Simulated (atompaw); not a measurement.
## Building the PAW (atompaw) potential for platinum (Pt) (PBE, scalar-relativistic).

```
Element                 : platinum (Pt)
Generator               : atompaw 4.2.0.5
Type                    : PAW
Functional              : PBE
Relativity              : scalar-relativistic
Frozen core             : [Kr] 4d10 4f14
Valence charge          : 18
Reference configuration : 5s2 5p6 5d9 6s0 6p0 (charge +1)
Partial waves           : 5s (bound): rc 1.60 bohr; 6s (bound, empty): rc 1.50 bohr; 5p (bound): rc 1.20 bohr; 6p (bound, empty): rc 2.00 bohr; 5d (bound): rc 2.50 bohr; 5d channel at 1.95 Ry: rc 2.50 bohr
Local potential         : troulliermartins scheme with l = 3 at -0.5 Ry, radius 2.35 bohr
Core correction         : smooth core density matched at 1.40 bohr
Augmentation charge     : sinc compensation charge, radius 2.40 bohr; PAW radius 2.50 bohr; waves and projectors: custom rrkj vanderbiltortho
```

All-electron outer shells of the reference configuration (PBE, scalar-relativistic, ld1.x):

```json
{"shell": "5s", "level (eV)": "-110.05", "outermost node (bohr)": "0.49", "outermost maximum (bohr)": "0.87"}
{"shell": "4f", "level (eV)": "-78.27", "outermost node (bohr)": "–", "outermost maximum (bohr)": "0.38"}
{"shell": "5p", "level (eV)": "-64.30", "outermost node (bohr)": "0.53", "outermost maximum (bohr)": "0.98"}
{"shell": "5d", "level (eV)": "-14.30", "outermost node (bohr)": "0.57", "outermost maximum (bohr)": "1.26"}
{"shell": "6s", "level (eV)": "-12.88", "outermost node (bohr)": "1.14", "outermost maximum (bohr)": "2.30"}
{"shell": "6p", "level (eV)": "-6.66", "outermost node (bohr)": "1.35", "outermost maximum (bohr)": "3.10"}
```

(1) Is a potential produced?

## Answers

(1) No. atompaw 4.2.0.5 stopped with "atompaw: The overlap operator has at least one negative eigenvalue!": the overlap operator built from these waves and projectors is not positive definite.

Run time: the atompaw run behind this lasted 16 s of wall time on one thread (processor not recorded).
